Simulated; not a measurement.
Dispersion coefficients C6 (hartree bohr^6) between ground-configuration atoms and ions, from the Casimir-Polder integral (3/pi) of alpha_A(iw) alpha_B(iw). All-electron calculation, scalar-relativistic Kohn-Sham, exchange-only LDA, spin-polarised, spherical densities, finite nucleus; open shells are filled with parallel spins first (spin-orbit coupling, left out, can overturn this in heavy ions); Fermi nuclear charge, rms radius of each element as measured or else 0.836 A^(1/3) + 0.57 fm. Program: a radial shooting solver on a logarithmic mesh with Libxc functionals. Response by self-consistent Sternheimer equations with the Hartree and adiabatic exchange-only LDA kernel, the relativistic mass of each level held fixed and spin-orbit coupling left out. For heavy and open-shell atoms this level of theory can miss by tens of per cent.

C6,B3+,F,Es+,Cl,Hg+,Db+
B3+,0.002862,,,,,
F,0.1194,12.48,,,,
Es+,0.5459,68.05,453.1,,,
Cl,0.2813,36.07,214.1,110.3,,
Hg+,0.3878,42.40,245.9,126.1,146.9,
Db+,0.5715,70.69,444.8,219.5,251.5,446.8

Static polarisabilities (bohr^3): B3+ ([He]) 0.02106, F ([He] 2s2 2p5) 4.563, Es+ ([Rn] 5f11 7s1) 51.20, Cl ([Ne] 3s2 3p5) 17.05, Hg+ ([Xe] 4f14 5d10 6s1) 19.28, Db+ ([Rn] 5f14 6d2 7s2) 41.42. The combination rule 2 Ca Cb / ((alpha_b/alpha_a) Ca + (alpha_a/alpha_b) Cb) gives 0.3630 for B3+-Es+, against 0.5459 from the integral.

Run times: 6 timed runs behind this needed 0.48 to 5.2 s of wall time each (median 2.6 s), on one thread (processor not recorded).
